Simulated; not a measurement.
`[SiH3][C](=S)[GeH3]`, charge 0, multiplicity 1.

**Question.** Give a relaxed structure at PBE0-D4/def2-TZVP. (Estimate.)

**Answer.** The program gave:
Cartesian coordinates in Å:
```
Si -0.988 1.340 0.382
C 0.300 0.318 -0.549
S 1.035 1.014 -1.812
Ge 0.799 -1.530 -0.056
H -2.008 1.811 -0.587
H -1.644 0.530 1.444
H -0.300 2.499 1.005
H 0.582 -2.420 -1.287
H -0.058 -2.032 1.120
H 2.282 -1.529 0.340
```
This is one stationary point; other conformers may exist.

Wall time of a run on this molecule (10 atoms): PBE0-D4/def2-TZVP relaxation, 23 s. It ran on 4 threads of Arm Neoverse V1. The host was shared, and the program was a development build.
